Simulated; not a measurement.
Values are calculated unless marked as measured or tabulated.
Species: Og I. Configuration: [Rn] 5f14 6d10 7s2 7p6 (a chosen configuration; the ground configuration is not known).

Level of theory: non-relativistic Kohn-Sham, exchange-only LDA, spin-polarised, spherical densities, point nucleus; relativity is left out, which matters for an element this heavy (a radial shooting solver on a logarithmic mesh with Libxc functionals).

Energy parts (hartree):
| part | energy |
|---|---|
| total | -46303.5054 |
| kinetic | 46303.5053 |
| electron-nucleus | -109587.6539 |
| Hartree | 17605.4293 |
| exchange | -624.7861 |

Orbitals (lengths in bohr, moments of r in powers of bohr; <r^-3> diverges for s and p1/2; r(90%) holds 90 % of the orbital's charge):
| orbital | occ. | eigenvalue (hartree) | r(90%) | <r^-3> |
|---|---|---|---|---|
| 1s | 2 | -6187.041 | 0.0227 | - |
| 2s | 2 | -1129.731 | 0.0812 | - |
| 2p | 6 | -1101.916 | 0.0718 | 61090 |
| 3s | 2 | -310.6626 | 0.188 | - |
| 3p | 6 | -296.2553 | 0.181 | 14560 |
| 3d | 10 | -269.2221 | 0.161 | 2718 |
| 4s | 2 | -91.05803 | 0.376 | - |
| 4p | 6 | -83.83796 | 0.375 | 4219 |
| 4d | 10 | -70.21207 | 0.369 | 746.1 |
| 4f | 14 | -50.94768 | 0.348 | 216.0 |
| 5s | 2 | -24.10138 | 0.715 | - |
| 5p | 6 | -20.84101 | 0.733 | 1248 |
| 5d | 10 | -14.85389 | 0.774 | 201.6 |
| 5f | 14 | -7.00184 | 0.872 | 47.44 |
| 6s | 2 | -4.81399 | 1.42 | - |
| 6p | 6 | -3.61486 | 1.52 | 290.6 |
| 6d | 10 | -1.61407 | 1.83 | 36.55 |
| 7s | 2 | -0.50971 | 3.39 | - |
| 7p | 6 | -0.23223 | 4.16 | 34.98 |

The highest occupied level is 7p at -6.319 eV. Virial ratio -V/T = 2.00000. The electron density at the nucleus is 1.194e+06 e/bohr^3.

Time and hardware: the run behind this took 0.33 s of wall time on one thread (processor not recorded).
